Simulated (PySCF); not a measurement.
Compound: C5H5O3 (doublet state).
Geometry (GFN2-xTB, Å), atoms numbered from 1 in this order:
```
atom  x, y, z in Å
C1     2.0408   -0.2323    0.6734
O2     1.1223    0.7940    0.9937
C3    -0.0669    0.7695    0.3812
C4    -0.8272    1.8090   -0.0017
O5    -2.0362    1.4334   -0.4700
C6    -2.1133    0.0788   -0.5488
O7    -3.0712   -0.5051   -0.9549
C8    -0.7698   -0.4888   -0.1153
H9     2.9577    0.0152    1.2044
H10    2.2415   -0.2656   -0.4015
H11    1.6826   -1.2111    1.0070
H12   -0.8759   -1.2345    0.6748
H13   -0.2887   -0.9621   -0.9743
```

The hyperfine couplings belong to this conformer and change with its torsions.

The species is `COC1=[C]OC(=O)C1` [radical].

Method: UKS B3LYP, pcH-1 on C H O, non-relativistic, mean-field spin-orbit, GIAO in PySCF 2.14.0. Isolated species at its GFN2-xTB geometry (one conformer only). Couplings are sensitive to structure, and on GFN2-xTB geometries they can be far from those on DFT ones. The SCF solution wasn't tested for stability.

Principal values of hyperfine tensors in MHz (contact and dipolar terms together), for some of the nuclei:

| atom | isotope | A1 | A2 | A3 |
| --- | --- | --- | --- | --- |
| C4 | 13C | 461.16 | 476.06 | 657.60 |
| O5 | 17O | -104.61 | -82.24 | -80.07 |
| C6 | 13C | 31.42 | 32.12 | 43.48 |
| C3 | 13C | 2.90 | 14.55 | 54.32 |
| C8 | 13C | 4.86 | 6.88 | 24.56 |
| H12 | 1H | 6.98 | 10.42 | 16.36 |
| H13 | 1H | -14.29 | -13.23 | -5.21 |
| O2 | 17O | -11.85 | 0.18 | 3.21 |

(1) Split each tensor into its isotropic and traceless parts, and turn a_iso into mT with g = 2.0025.

(2) What spin density at the nucleus of C6 lies behind its contact coupling (g_N = 1.40482)?

(3) C1 (13C, g_N = 1.40482) isn't in the table. Its spin density at the nucleus is -0.002817 bohr⁻³. What is its contact coupling?

(4) Which nucleus of the table has the largest anisotropic coupling, and what is its form?

(5) In a single crystal, with the field along each principal axis of the tensor of C6 in turn, what first-order splitting does this nucleus give (isotropic g, quadrupole terms neglected)?

## Answers

(1) a_iso is a third of the trace, T = A − a_iso, and a(mT) = a(MHz)/(g × 13.996).

```json
{"atom": "C4", "a_iso (MHz)": "531.61", "a_iso (mT)": "18.967", "T1": "-70.45", "T2": "-55.55", "T3": "125.99"}
{"atom": "O5", "a_iso (MHz)": "-88.97", "a_iso (mT)": "-3.175", "T1": "-15.64", "T2": "6.74", "T3": "8.90"}
{"atom": "C6", "a_iso (MHz)": "35.67", "a_iso (mT)": "1.273", "T1": "-4.26", "T2": "-3.55", "T3": "7.81"}
{"atom": "C3", "a_iso (MHz)": "23.92", "a_iso (mT)": "0.854", "T1": "-21.03", "T2": "-9.37", "T3": "30.40"}
{"atom": "C8", "a_iso (MHz)": "12.10", "a_iso (mT)": "0.432", "T1": "-7.24", "T2": "-5.22", "T3": "12.46"}
{"atom": "H12", "a_iso (MHz)": "11.25", "a_iso (mT)": "0.402", "T1": "-4.27", "T2": "-0.83", "T3": "5.11"}
{"atom": "H13", "a_iso (MHz)": "-10.91", "a_iso (mT)": "-0.389", "T1": "-3.38", "T2": "-2.32", "T3": "5.70"}
{"atom": "O2", "a_iso (MHz)": "-2.82", "a_iso (mT)": "-0.101", "T1": "-9.03", "T2": "3.00", "T3": "6.03"}
```

(2) a_FC = 800.24 MHz bohr³ × g_N × ρ(0)/(2S). With a_FC = 35.67 MHz and 2S = 1, ρ(0) = 0.03173 bohr⁻³.

(3) By the same relation, a_FC = -3.17 MHz. Its full tensor has the principal values -3.46, -3.36, -2.67 MHz.

(4) C4: -70.4, -55.5, 126.0 MHz, rhombic: the two smaller values differ by 12 % of the largest.

(5) 2 lines (I = 1/2), spaced by |A_i|/(g × 13.996): 1.12, 1.15, 1.55 mT along the axes of A1, A2 and A3.

On one thread of an Arm Neoverse V1, on a shared host, this took 58 s of wall time (grids of density and orbitals included) and 1.0 GiB of memory at its peak.
